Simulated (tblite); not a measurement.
Parent: `[CH3:1][CH2:2][SiH2:3][C@H:4]([F:5])[SiH2:6][CH2:7][Cl:8]` with C1–C2–Si3–C4 -57°, C2–Si3–C4–F5 -51°, Si3–C4–Si6–C7 172°, C4–Si6–C7–Cl8 -179°, C4H12ClFSi2.

The geometries are computed with GFN2-xTB (gas phase). One conformer each, not checked by frequencies here.

```csv
coordinate of the parent,value
C1–C2,1.527 Å
C2–Si3,1.903 Å
Si3–C4,1.921 Å
C4–F5,1.405 Å
C4–Si6,1.915 Å
Si6–C7,1.910 Å
C7–Cl8,1.785 Å
C1–C2–Si3,113.9°
C2–Si3–C4,109.6°
Si3–C4–F5,108.0°
Si3–C4–Si6,117.1°
F5–C4–Si6,107.2°
C4–Si6–C7,106.7°
Si6–C7–Cl8,108.9°
```

Q: How does the shared frame change in `[CH3:1][CH2:2][SiH2:3][C@@H:4]([F:5])[Si@@H:6]([F:7])[CH2:8][Cl:9]` with C1–C2–Si3–C4 -50°, C2–Si3–C4–F5 179°, Si3–C4–Si6–F7 48°, C4–Si6–C8–Cl9 -53°, C4H11ClF2Si2? Atoms pair as C1 = C1, C2 = C2, Si3 = Si3, C4 = C4, F5 = F5, Si6 = Si6, C7 = C8, Cl8 = Cl9 (parent first).

A: 
| parent | relative | value in the relative | change |
| --- | --- | --- | --- |
| C1–C2 | C1–C2 | 1.527 Å | 0.000 |
| C2–Si3 | C2–Si3 | 1.899 Å | -0.004 |
| Si3–C4 | Si3–C4 | 1.928 Å | +0.007 |
| C4–F5 | C4–F5 | 1.406 Å | +0.001 |
| C4–Si6 | C4–Si6 | 1.905 Å | -0.010 |
| Si6–C7 | Si6–C8 | 1.909 Å | -0.001 |
| C7–Cl8 | C8–Cl9 | 1.789 Å | +0.004 |
| C1–C2–Si3 | C1–C2–Si3 | 113.7° | -0.2 |
| C2–Si3–C4 | C2–Si3–C4 | 110.2° | +0.6 |
| Si3–C4–F5 | Si3–C4–F5 | 106.6° | -1.4 |
| Si3–C4–Si6 | Si3–C4–Si6 | 117.8° | +0.7 |
| F5–C4–Si6 | F5–C4–Si6 | 107.5° | +0.3 |
| C4–Si6–C7 | C4–Si6–C8 | 111.1° | +4.4 |
| Si6–C7–Cl8 | Si6–C8–Cl9 | 109.3° | +0.4 |

Of the parent's bonds, C4–Si6 changes most (-0.010 Å). Bonds of the relative outside the shared frame: Si6–F7 1.615 Å. Point group C1 → C1.

Of two timed runs behind this (GFN2-xTB geometry optimisation; inputs of 20 atoms), the shorter took 1.4 s of wall time and the longer 8.3 s, on one thread of Intel Xeon 6975P-C or Intel Xeon at 2.5 GHz. The hosts were shared, so the times are rough.
